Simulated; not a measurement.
def2 core potentials replace the inner electrons of Sn.

Cartesian coordinates (Å):
```xyz
56

Sn     2.6648    -0.1615    -0.1213
Sn     1.0225     2.6771     0.3056
Sn    -2.2254     2.7454    -0.2242
Sn    -3.9100    -0.0581     0.1351
Sn    -2.3124    -2.9047    -0.2778
Sn     0.9354    -2.9530     0.2514
O      1.9249     1.1656     1.4101
O     -0.7829     2.7814     1.3458
O     -3.1001     1.4926     1.2669
O     -3.1479    -1.6543     1.2367
O     -0.8718    -3.0166     1.2911
O      1.8855    -1.4908     1.3844
Sn     1.2439    -0.1644     2.9460
Sn    -1.6862     1.5865     2.8904
Sn    -1.7386    -1.8227     2.8581
O     -0.7080    -0.1261     2.0849
O      0.2014     1.4563     3.9214
O     -2.6205    -0.1136     3.8327
O      0.1473    -1.7636     3.8990
O      1.8482     1.4408    -1.2114
O     -0.4250     2.8060    -1.2678
O     -3.1675     1.2729    -1.3609
O     -3.2091    -1.3836    -1.3862
O     -0.5136    -3.0005    -1.3229
O      1.8055    -1.7137    -1.2418
Sn     0.4537     1.6051    -2.8257
Sn    -2.5264    -0.0510    -2.9342
Sn     0.4012    -1.7994    -2.8597
O     -0.5853    -0.0900    -2.0559
O     -1.4225     1.5283    -3.9017
O     -1.4719    -1.6456    -3.9319
O      1.4053    -0.1036    -3.7568
H      1.8843     4.1434     0.4824
H     -3.0554     4.2319    -0.3729
H     -5.6165    -0.0331     0.2226
H     -3.1860    -4.3629    -0.4552
H      1.7464    -4.4507     0.4007
H      2.6320    -0.1975     3.9575
H     -2.4079     2.8200     3.8412
H     -2.4982    -3.0528     3.7835
H      0.5344     2.0397     4.6299
H     -3.3481    -0.1091     4.4837
H      0.4835    -2.4070     4.5520
H      1.1915     2.8341    -3.7716
H     -3.9280    -0.0199    -3.9250
H      1.1015    -3.0338    -3.8264
H     -1.7920     2.2221    -4.4815
H     -1.8612    -2.3140    -4.5283
H      1.7800    -0.1008    -4.6587
C      4.8227    -0.0616    -0.2106
C      5.3253     1.3638    -0.0065
H      5.0843    -0.4851    -1.2014
H      5.1691    -0.7688     0.5701
H      6.4336     1.3751    -0.0585
H      4.9521     2.0541    -0.7890
H      5.0377     1.7718     0.9829
```
Charge +2, spin multiplicity 1.

Q: Estimate the LUMO, vertical electron affinity (Delta-SCF) and HOMO–LUMO gap that PBE0-D3(BJ)/def2-SVP // PBE-D3(BJ)/def2-SVP returns for this input.

A: 
The LUMO is -7.40 eV, the vertical electron affinity (Delta-SCF) is 6.38 eV and the HOMO–LUMO gap is 5.75 eV.
